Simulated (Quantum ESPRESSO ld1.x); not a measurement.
Input file for ld1.x (Quantum ESPRESSO 7.5):

```
 &input
    atom='Lr',
    iswitch=1,
    rel=1,
    dft='PBE',
    config='[Rn] 5f12.5 6d1 7s2 7p0.5',
    verbosity='high',
    prefix='ld1',
    max_out_wfc=37,
    file_charge='ld1.rho',
 /
```

Command: `OMP_NUM_THREADS=1 ld1.x < ld1.in > ld1.out`

Standard output:

```
     Program LD1 v.7.5 starts

     --------------------------- All-electron run ----------------------------

     scalar relativistic calculation

     atomic number is103.00
     dft =PBE   lsd =0 sic =0 latt =0  beta=0.20 tr2=1.0E-14
     Exchange-correlation= PBE
                           (   1   4   3   4   0   0   0)
     mesh =2155 r(mesh) =  99.21319 a.u. xmin = -8.00 dx = 0.00800
     1 Ry =  13.60569312 eV, c = 137.03599908

     n l     nl                  e(Ry)          e(Ha)          e(eV)
     1 0     1S 1( 2.00)  -11346.006580887   -5673.003290443-154370.2837110
     2 0     2S 1( 2.00)   -2221.109204725   -1110.554602362 -30219.7302321
     2 1     2P 1( 6.00)   -1752.681886114    -876.340943057 -23846.4518847
     3 0     3S 1( 2.00)    -581.198663596    -290.599331798  -7907.6106604
     3 1     3P 1( 6.00)    -454.599579881    -227.299789940  -6185.1423777
     4 0     4S 1( 2.00)    -158.476699041     -79.238349520  -2156.1853343
     4 1     4P 1( 6.00)    -117.417125767     -58.708562884  -1597.5413806
     3 2     3D 1(10.00)    -365.065592544    -182.532796272  -4966.9704219
     5 0     5S 1( 2.00)     -38.196291611     -19.098145806   -519.6870221
     5 1     5P 1( 6.00)     -24.919348157     -12.459674079   -339.0450039
     4 2     4D 1(10.00)     -83.288481363     -41.644240682  -1133.1975181
     6 0     6S 1( 2.00)      -6.430480242      -3.215240121    -87.4911408
     5 2     5D 1(10.00)     -13.033351129      -6.516675565   -177.3277758
     4 3     4F 1(14.00)     -49.454603934     -24.727301967   -672.8641646
     6 1     6P 1( 6.00)      -3.254284438      -1.627142219    -44.2767954
     5 3     5F 1(12.50)      -2.165435721      -1.082717860    -29.4622539
     6 2     6D 1( 1.00)      -0.831903728      -0.415951864    -11.3186268
     7 0     7S 1( 2.00)      -0.997719787      -0.498859893    -13.5746692
     7 1     7P 1( 0.50)      -0.518167133      -0.259083566     -7.0500230

     final scf error:  2.0E-16 reached in  33 iterations

     Etot =  -75096.383925 Ry,  -37548.191962 Ha,-1021738.354326 eV

     Ekin =   94102.582747 Ry,   47051.291373 Ha, 1280330.862936 eV
     Encl = -195334.992983 Ry,  -97667.496492 Ha,-2657667.970713 eV
     Eh   =   27299.724869 Ry,   13649.862435 Ha,  371431.678915 eV
     Exc  =   -1163.698558 Ry,    -581.849279 Ha,  -15832.925464 eV

     normalization and overlap integrals

     s(1S/1S) =  1.000000  <r> =   0.0114  <r2> =    0.0002  r(max) =   0.0065
     s(1S/2S) = -0.072888
     s(1S/3S) = -0.031442
     s(1S/4S) = -0.016199
     s(1S/5S) = -0.008526
     s(1S/6S) = -0.003903
     s(1S/7S) = -0.001370
     s(2S/2S) =  1.000000  <r> =   0.0478  <r2> =    0.0027  r(max) =   0.0400
     s(2S/3S) = -0.021278
     s(2S/4S) = -0.010405
     s(2S/5S) = -0.005405
     s(2S/6S) = -0.002466
     s(2S/7S) = -0.000865
     s(2P/2P) =  1.000000  <r> =   0.0463  <r2> =    0.0026  r(max) =   0.0358
     s(2P/3P) = -0.015309
     s(2P/4P) = -0.007181
     s(2P/5P) = -0.003588
     s(2P/6P) = -0.001433
     s(2P/7P) = -0.000448
     s(3S/3S) =  1.000000  <r> =   0.1238  <r2> =    0.0176  r(max) =   0.1141
     s(3S/4S) = -0.007830
     s(3S/5S) = -0.003892
     s(3S/6S) = -0.001757
     s(3S/7S) = -0.000615
     s(3P/3P) =  1.000000  <r> =   0.1312  <r2> =    0.0200  r(max) =   0.1207
     s(3P/4P) = -0.006225
     s(3P/5P) = -0.002975
     s(3P/6P) = -0.001178
     s(3P/7P) = -0.000368
     s(4S/4S) =  1.000000  <r> =   0.2653  <r2> =    0.0794  r(max) =   0.2539
     s(4S/5S) = -0.002924
     s(4S/6S) = -0.001280
     s(4S/7S) = -0.000446
     s(4P/4P) =  1.000000  <r> =   0.2917  <r2> =    0.0966  r(max) =   0.2773
     s(4P/5P) = -0.002301
     s(4P/6P) = -0.000886
     s(4P/7P) = -0.000276
     s(3D/3D) =  1.000000  <r> =   0.1202  <r2> =    0.0169  r(max) =   0.0996
     s(3D/4D) = -0.004561
     s(3D/5D) = -0.001962
     s(3D/6D) = -0.000517
     s(5S/5S) =  1.000000  <r> =   0.5340  <r2> =    0.3188  r(max) =   0.5134
     s(5S/6S) = -0.000899
     s(5S/7S) = -0.000309
     s(5P/5P) =  1.000000  <r> =   0.6096  <r2> =    0.4170  r(max) =   0.5788
     s(5P/6P) = -0.000612
     s(5P/7P) = -0.000189
     s(4D/4D) =  1.000000  <r> =   0.3012  <r2> =    0.1042  r(max) =   0.2795
     s(4D/5D) = -0.001714
     s(4D/6D) = -0.000441
     s(6S/6S) =  1.000000  <r> =   1.1522  <r2> =    1.4819  r(max) =   1.0632
     s(6S/7S) = -0.000176
     s(5D/5D) =  1.000000  <r> =   0.6993  <r2> =    0.5549  r(max) =   0.6423
     s(5D/6D) = -0.000299
     s(4F/4F) =  1.000000  <r> =   0.2897  <r2> =    0.0972  r(max) =   0.2382
     s(4F/5F) = -0.000976
     s(6P/6P) =  1.000000  <r> =   1.4544  <r2> =    2.3781  r(max) =   1.2882
     s(6P/7P) = -0.000096
     s(5F/5F) =  1.000000  <r> =   0.9482  <r2> =    1.0762  r(max) =   0.7537
     s(6D/6D) =  1.000000  <r> =   2.3218  <r2> =    6.2864  r(max) =   1.8317
     s(7S/7S) =  1.000000  <r> =   2.9678  <r2> =    9.8643  r(max) =   2.6255
     s(7P/7P) =  1.000000  <r> =   4.1377  <r2> =   19.2541  r(max) =   3.5868

     ------------------------ End of All-electron run ------------------------
```

Run on one thread of a shared host, so times are rough (Intel(R) Xeon(R) Processor @ 2.60GHz): 0.81 s of CPU time, 1.4 s wall, 33 iterations on 2155 mesh points.
